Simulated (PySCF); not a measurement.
C2H7AlO, SMILES [CH3][Al]([CH3])[OH] (connectivity only; charge and spin as stated), charge -1, multiplicity 2.

The structure is a stationary point at r2SCAN-D4/def2-SVPD. The spin state was assumed, not searched. The isomer is the one that the SMILES or the coordinates give; other isomers of the formula were not compared. Other conformers were not sampled.

Two levels are set side by side: PBE/def2-SVPD (PySCF) and PBE0/def2-SVPD (PySCF). Same geometry, gas phase. Differences are taken from unrounded values.

| quantity | PBE0 | PBE | PBE minus PBE0 |
|---|---|---|---|
| α-spin orbital gap (eV) | 3.18 | 1.88 | -1.29 |
| β-spin orbital gap (eV) | 5.79 | 3.90 | -1.89 |
| mean polarisability (bohr³) | 117.6 | 131.5 | 13.9 |

Loosely held outer electrons make PBE densities more polarisable. Differences between two approximate levels are no errors against the true value.

Rough cost on one machine, each run with all the roots and properties that it gave: PBE0 against PBE within a factor of 2.
